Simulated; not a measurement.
Calculated with an electronic-structure code (gas phase, PBE0-D4/def2-TZVP geometries, no zero-point term in ΔE). CBS: MP2 limit from def2 TZ/QZ plus the TZ coupled-cluster correction, frozen cores. DFT in def2-TZVPP. Scalar relativity is left out up to krypton. Each species was taken in one conformer, which may not be the lowest.

Reaction (substitution at a C–C bond): `FC[CH2][ZnH]` + `O[SiH2][SiH3]` → `FCO[SiH2][SiH3]` + `[CH3][ZnH]`

Task: Is it downhill or uphill in electronic energy at CCSD(T)/CBS, and by how much? (Estimate.)

Result: the program gave: Uphill: ΔE = +4.8 kcal/mol.

Task: What do these levels give: r2SCAN-D4, ωB97M-V, PBE0, HF/def2-TZVPP, MP2/def2-TZVPP, HF/CBS(def2)? (Estimate.)

Result: the program gave: r2SCAN-D4 3.5, ωB97M-V 4.0, PBE0 4.1, HF/def2-TZVPP 2.4, MP2/def2-TZVPP 4.5, HF/CBS(def2) 2.3 kcal/mol.

Largest T1 diagnostic among the species: 0.014.

In def2-TZVPP, CCSD(T) changes the Hartree–Fock value by +1.5 kcal/mol (the triples alone add +0.0 kcal/mol) and MP2 changes it by +2.1 kcal/mol.

Wall times of runs on species here: CCSD(T)/def2-TZVPP single point (2 runs), 2.4 s to 3.6 min each. They ran on 2 to 4 threads of AMD EPYC 7R13 or Arm Neoverse V1, plus one NVIDIA H100 GPU for one of the runs. Shared hosts and GPUs; development build.
